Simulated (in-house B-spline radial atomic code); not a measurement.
Whole-atom quantities along the 2-electron series, configuration 1s2. Breit and QED terms are first order and not part of the total energy; the density at the nucleus is averaged over the nuclear charge. Computed with a B-spline radial code for spherical atoms: Dirac-Hartree-Fock, average of the configuration, finite nuclei.

```
  ion   Z  E/Z² (Eh)  Σ<r²> (bohr²)  n(0)/Z³ (bohr⁻³)  Lamb diamagnetic shielding (ppm)  repulsion over attraction  Breit energy (eV)  self-energy (eV)  vacuum polarisation (eV)  Dirac less non-relativistic energy (Eh)
Pt76+  78    -1.0878     0.00080235            3.1606                            3345.8                  0.0037958             189.78            371.63                   -74.674                                  -583.05
Au77+  79     -1.091     0.00077695            3.2874                           3409.49                  0.0037413             197.87            389.73                   -79.506                                  -616.91
Hg78+  80    -1.0941      0.0007525            3.4165                           3474.31                   0.003688             206.21            408.58                   -84.617                                  -652.36
Tl79+  81    -1.0974     0.00072894            3.5566                           3540.36                  0.0036358             214.83            428.19                   -90.037                                  -689.52
Pb80+  82    -1.1007     0.00070623            3.7002                           3607.64                  0.0035848             223.72             448.6                   -95.772                                   -728.4
Bi81+  83    -1.1041     0.00068433            3.8529                           3676.24                  0.0035348             232.89            469.84                   -101.85                                  -769.12
Po82+  84    -1.1076      0.0006632            4.0065                           3746.14                  0.0034859             242.35            491.94                   -108.27                                  -811.69
At83+  85    -1.1112     0.00064279            4.1909                           3817.64                  0.0034378             252.12            514.91                   -115.12                                  -856.34
Rn84+  86    -1.1148     0.00062313            4.3205                           3890.12                  0.0033911             262.15            538.81                   -122.25                                  -902.71
Fr85+  87    -1.1185     0.00060409            4.5126                           3964.56                  0.0033449             272.53            563.66                   -129.91                                   -951.5
Ra86+  88    -1.1224     0.00058569            4.7062                           4040.55                  0.0032997             283.23            589.54                   -138.01                                 -1002.47
Ac87+  89          ?              ?                 ?                                 ?                          ?                  ?                 ?                         ?                                        ?
Th88+  90    -1.1303      0.0005507              5.12                           4197.59                  0.0032119             305.63            644.54                   -155.69                                  -1111.4
Pa89+  91    -1.1344       0.000534             5.404                           4279.39                  0.0031689             317.38            673.75                    -165.5                                 -1169.96
 U90+  92    -1.1386     0.00051793            5.5749                           4361.93                  0.0031272             329.42            704.18                   -175.54                                 -1230.34
Np91+  93     -1.143     0.00050225            5.9084                           4447.93                  0.0030856             341.93            735.93                   -186.64                                 -1294.41
Pu92+  94          ?              ?                 ?                                 ?                          ?                  ?                 ?                         ?                                        ?
Am93+  95    -1.1518      0.0004725            6.3933                           4624.12                  0.0030054             367.95            803.56                   -210.18                                 -1429.69
Cm94+  96          ?              ?                 ?                                 ?                          ?                  ?                 ?                         ?                                        ?
Bk95+  97    -1.1613     0.00044441            7.1158                           4811.39                  0.0029272             395.73            876.96                   -237.32                                 -1578.55
Cf96+  98    -1.1662     0.00043102             7.455                           4908.27                  0.0028891             410.23            915.93                   -251.98                                 -1657.59
```

(1) Fill in the row of Ac87+.

(2) Fill in the row of Pu92+.

(3) Fill in the row of Cm94+.

(4) With what power of Z does the column «Breit energy (eV)» change over this range?

Answers

(1) E/Z² (Eh): -1.1263; Σ<r²> (bohr²): 0.00056787; n(0)/Z³ (bohr⁻³): 4.9453; Lamb diamagnetic shielding (ppm): 4118.52; repulsion over attraction: 0.0032552; Breit energy (eV): 294.28; self-energy (eV): 616.49; vacuum polarisation (eV): -146.69; Dirac less non-relativistic energy (Eh): -1055.96.

(2) E/Z² (Eh): -1.1473; Σ<r²> (bohr²): 0.00048717; n(0)/Z³ (bohr⁻³): 6.1013; Lamb diamagnetic shielding (ppm): 4534.5; repulsion over attraction: 0.0030454; Breit energy (eV): 354.71; self-energy (eV): 769.04; vacuum polarisation (eV): -197.93; Dirac less non-relativistic energy (Eh): -1360.29.

(3) E/Z² (Eh): -1.1566; Σ<r²> (bohr²): 0.00045822; n(0)/Z³ (bohr⁻³): 6.7745; Lamb diamagnetic shielding (ppm): 4716.83; repulsion over attraction: 0.0029659; Breit energy (eV): 381.65; self-energy (eV): 839.52; vacuum polarisation (eV): -223.44; Dirac less non-relativistic energy (Eh): -1502.71.

(4) A fit of the logarithm of its size against log Z from Z = 78 to 98 has slope 3.38.

Cost: 42 timed runs behind this needed 0.01 to 0.21 s of wall time each (median 0.07 s), on one thread (processor not recorded).
